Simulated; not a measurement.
`C[Si](F)(Cl)C#N` + `O[SiH]1CS1` → `C[Si](O)(F)Cl` + `N#C[SiH]1CS1`  (redistribution)

Gas-phase electronic energies from the program, PBE0-D4/def2-TZVP geometries. CCSD(T)/CBS adds triple-zeta CCSD(T) − MP2 to the extrapolated MP2 energy (def2 sets, frozen cores). DFT in def2-TZVPP. One conformer a species, not always the lowest.

`C[Si](F)(Cl)C#N`:

```xyz
9

C    -0.674    0.972   -0.468
Si   -0.044   -0.685   -0.001
F    -1.140   -1.518    0.781
Cl    0.567   -1.766   -1.602
C     1.400   -0.543    1.140
N     2.302   -0.402    1.841
H    -0.989    1.520    0.424
H     0.106    1.545   -0.972
H    -1.528    0.877   -1.142
```

`O[SiH]1CS1`:

Cartesian coordinates in Å:
```
O -1.793 -0.337 0.637
Si -0.565 0.470 -0.074
C 1.181 -0.066 0.040
S 0.471 -0.319 -1.691
H -1.804 -1.291 0.543
H -0.923 1.896 -0.031
H 1.995 0.652 0.055
H 1.437 -1.006 0.521
```

`C[Si](O)(F)Cl`:

Z-matrix (Å, degrees):
```
C
Si 1 1.834
H 1 1.092 2 110.0
H 1 1.091 2 110.4 3 -119.8
H 1 1.091 2 110.5 3 120.0
O 2 1.623 1 109.4 3 58.1
F 2 1.591 1 110.3 3 -62.8
Cl 2 2.049 1 112.0 3 -179.6
H 6 0.958 2 119.2 1 170.2
```

`N#C[SiH]1CS1`:

```xyz
8

N     0.822   -1.237    2.614
C     0.272   -0.863    1.673
Si   -0.620   -0.252    0.190
C     0.334    0.777   -0.985
S     0.010   -0.935   -1.658
H    -2.038   -0.024    0.510
H     1.385    0.972   -0.796
H    -0.166    1.561   -1.546
```

```json
{"level": "B97M-V", "ΔE (eV)": "-0.17"}
{"level": "ωB97X-V", "ΔE (eV)": "-0.16"}
{"level": "PBE", "ΔE (eV)": "-0.18"}
{"level": "HF/CBS(def2)", "ΔE (eV)": "-0.16"}
```

**Question.** What does CCSD(T)/CBS give? (Best estimate.)

**Answer.** The calculation gave: -0.17 eV. The listed levels differ from it by 0.00, 0.01, -0.01, 0.01 eV.

**Question.** What do rigid-rotor, harmonic-oscillator terms from PBE0-D4/def2-TZVP frequencies (298.15 K, 1 bar) make of the CCSD(T)/CBS value? (An estimate is asked.)

**Answer.** The calculation gave: ΔZPE = 0.00 eV, ΔH = -0.17 eV, ΔS = 1 J/(mol·K), ΔG = -0.17 eV.

Largest T1 diagnostic among the species: 0.014.

Leaving LDA and LC-ωPBE aside and taking each functional with its dispersion term where it has one, the values, not all of them listed here, spread over 0.03 eV, from r2SCAN0-D4 to ωB97X-V.

CCSD(T)/CBS has its own doubt, a few kJ/mol and more with outer-core shells, so smaller differences from it don't rank the levels.

Wall times of runs on species here (8 to 9 atoms): PBE0-D4/def2-TZVPP single point (4 runs), 2.7 to 5.5 s each on 2 to 4 threads; LC-wPBE/def2-TZVPP single point (3 runs), 2.8 to 3.7 s each on 2 threads; wB97X-V/def2-TZVPP single point (4 runs), 6.5 to 12 s each on 2 to 4 threads; B97M-V/def2-TZVPP single point (4 runs), 8.5 to 15 s each on 2 to 4 threads; CCSD(T)/def2-TZVPP single point (4 runs), 7 s to 1.9 min each on 2 to 4 threads, plus one NVIDIA H100 GPU for one of the runs; PBE0-D4/def2-TZVP vibrational analysis (4 runs), 98 s to 3 min each on 2 to 4 threads, plus one NVIDIA H100 GPU for one of the runs. They ran on various AMD EPYC and Arm Neoverse processors (where recorded). Some hosts and some GPUs were shared with other jobs. The program was a development build.
